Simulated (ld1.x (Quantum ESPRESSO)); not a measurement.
## PBE PAW dataset for bismuth, scalar-relativistic all-electron reference.

The input file (ld1.x (Quantum ESPRESSO) 7.5):

```
&input
   title='Bi', zed=83., rel=1, dft='PBE', iswitch=3,
   config='[Xe] 4f14 5d10 6s2 6p1',
   nld=2, rlderiv=2.30, eminld=-4.0, emaxld=5.0, deld=0.02
 /
 &inputp
   pseudotype=3, lpaw=.true., tm=.true., lloc=-1, rcloc=1.90,
   nlcc=.true., new_core_ps=.true., rcore=1.30,
   which_augfun='PSQ', rmatch_augfun_nc=.true.,
   file_pseudopw='Bi.UPF', file_wfcaegen='ae.wfc', file_wfcncgen='nc.wfc', file_beta='beta', file_chi='chi', file_wfcusgen='us.wfc'
 /
4
6S  1  0   2.00   0.00  1.90  2.10  0.0
6S  1  0   0.00  -0.75  1.90  2.10  0.0
6P  2  1   1.00   0.00  1.60  1.75  0.0
6P  2  1   0.00  -0.75  1.60  1.75  0.0
 &test
   configts(1)='6s2 6p1'
 /
```

Command:

```bash
ld1.x < Bi.in > Bi.out
```

Output (shortened: banner, matrices, multipoles, cross overlaps and the repeated all-electron block are left out):

```
[... start of the log left out ...]
     Estimated PAW energy = -794.410369 Ryd

     ------------------- End of pseudopotential generation -------------------

     Computing logarithmic derivative in   2.31042

       Warning: n=2, l=1 expected 0 nodes, found 1
       Setting wfc to zero for this iteration
       (This warning will only be printed once per wavefunction)

       Zero norm: self consistency problem; state:  2 (l=  1, j=0.0)
       Zero norm: self consistency problem; state:  2 (l=  1, j=0.0)

       Warning: n=1, l=0 expected 0 nodes, found 1
       Setting wfc to zero for this iteration
       (This warning will only be printed once per wavefunction)

       Zero norm: self consistency problem; state:  2 (l=  1, j=0.0)
       Zero norm: self consistency problem; state:  2 (l=  1, j=0.0)
       Zero norm: self consistency problem; state:  2 (l=  1, j=0.0)
       Zero norm: self consistency problem; state:  2 (l=  1, j=0.0)
       Zero norm: self consistency problem; state:  2 (l=  1, j=0.0)
       Zero norm: self consistency problem; state:  2 (l=  1, j=0.0)
       Zero norm: self consistency problem; state:  2 (l=  1, j=0.0)
       Zero norm: self consistency problem; state:  2 (l=  1, j=0.0)
       Zero norm: self consistency problem; state:  2 (l=  1, j=0.0)
       Zero norm: self consistency problem; state:  2 (l=  1, j=0.0)

 %%%%%%%%%%%%%%%%%%%%%%%%%%%%%%%%%%%%%%%%%%%%%%%%%%%%%%%%%%%%%%%%%%%%%%%%%%%%%%
     Error in routine run_pseudo (1):
     Errors in PS-KS equation
 %%%%%%%%%%%%%%%%%%%%%%%%%%%%%%%%%%%%%%%%%%%%%%%%%%%%%%%%%%%%%%%%%%%%%%%%%%%%%%

     stopping ...
```

The run stopped because the pseudo-atom solver did not find the valence states with the expected number of nodes, which is the usual sign of a ghost state.

The run took about 0.44 s on one core of a shared server CPU.
